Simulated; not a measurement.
C₂H₉B₂N, SMILES `BN(B)CC`. The species carries charge 0 and has multiplicity 1.

```xyz
14

B    -0.0214   -0.9830   -1.5417
N     0.5063   -0.2426   -0.4531
B     1.7049   -0.6431    0.1909
C    -0.2156    0.9393    0.0336
C    -1.2280    0.5794    1.1012
H    -1.0342   -0.6106   -2.0636
H     0.5550   -1.9576   -1.9167
H     2.1225    0.0108    1.1045
H     2.2734   -1.6191   -0.1925
H     0.5109    1.6523    0.4296
H    -0.7157    1.4149   -0.8131
H    -0.7359    0.1134    1.9587
H    -1.7546    1.4701    1.4512
H    -1.9676   -0.1242    0.7109
```

(1) What are the harmonic wavenumbers in cm⁻¹ at PBE0-D4/def2-TZVP (finite differences of forces, unscaled)? (Estimate.)

(2) Is this a minimum?

(3) Give the ideal-gas thermochemistry at 298.15 K and 1 bar (rigid rotor, harmonic oscillator; point group Cs, symmetry number 1).

(4) And at 400, 500, 600, 800 and 1000 K?

Answers

(1) Computed: 54, 208, 255, 306, 403, 422, 482, 525, 800, 814, 916, 957, 1018, 1023, 1032, 1115, 1127, 1214, 1225, 1300, 1339, 1384, 1406, 1434, 1483, 1484, 1503, 2569, 2584, 2670, 2682, 3047, 3069, 3105, 3130, 3132.

(2) Yes, all 36 modes are real.

(3) Zero-point energy 306.3 kJ/mol; H(298) − E = 326.2 kJ/mol; entropy 328.0 J/(mol·K), of which translation 161.6, rotation 107.1, vibration 59.3; G(298) − E = 228.4 kJ/mol. Modes under 100 cm⁻¹ are hindered rotations or soft bends, so the harmonic entropy is rough.

(4) 
```
T (K)  H − E (kJ/mol)  S (J/mol/K)  G − E (kJ/mol)
  400           338.6        363.6           193.2
  500           353.5        396.8           155.1
  600           370.8        428.3           113.9
  800           411.3        486.2            22.3
 1000           457.6        537.8           -80.2
```

Wall times of runs on this molecule (14 atoms): PBE0-D4/def2-TZVP relaxation, 17 s; PBE0-D4/def2-TZVP vibrational analysis, 2.7 min. They ran on 4 threads of AMD EPYC 7B13. The hosts were shared with other jobs. The program was a development build.
